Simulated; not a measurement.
Species: Po79+. Configuration: [He] 2s2 2p1.

All-electron calculation, scalar-relativistic Kohn-Sham, PBEsol, spin-polarised, spherical densities, finite nucleus; open shells are filled with parallel spins first (spin-orbit coupling, left out, can overturn this in heavy ions); Fermi nuclear charge, rms radius 5.5628 fm. Program: a radial shooting solver on a logarithmic mesh with Libxc functionals.

Energy parts (eV):
total: -288510.19
kinetic: 355639.87
electron-nucleus: -650281.87
Hartree: 8569.00
exchange-correlation: -2437.18

Orbitals (lengths in bohr, moments of r in powers of bohr; r(max) is where P^2 peaks):
| orbital | occ. | eigenvalue (eV) | r(max) | <1/r> | <r> |
|---|---|---|---|---|---|
| 1s up | 1 | -103198.6 | 0.009472 | 105.4 | 0.01550 |
| 1s down | 1 | -103172.8 | 0.009470 | 105.4 | 0.01549 |
| 2s up | 1 | -25545.40 | 0.05407 | 25.72 | 0.06318 |
| 2s down | 1 | -25496.95 | 0.05410 | 25.69 | 0.06323 |
| 2p up | 1 | -23239.80 | 0.04477 | 22.39 | 0.05699 |
| 2p down | 0 | -23184.14 | 0.04481 | 22.38 | 0.05705 |

The highest occupied level is 2p up at -23240 eV. Summed over all electrons, <r^2> = 0.01407 bohr^2, which gives a Langevin (diamagnetic) susceptibility term of -0.0111 x 10^-6 cm^3/mol. The density falls to 0.001 e/bohr^3 at r = 0.26 bohr. For comparison, the ionisation energy in NIST's Atomic Spectra Database is 25360 eV (theoretical). In exact Kohn-Sham theory the highest level is minus the ionisation energy; the functional's error, spin-orbit coupling or QED terms that a run lacks, the filling of open shells and the uncertainty of a tabulated value can all part the two.

Timing: the run behind this needed 0.07 s of wall time on one thread (processor not recorded).
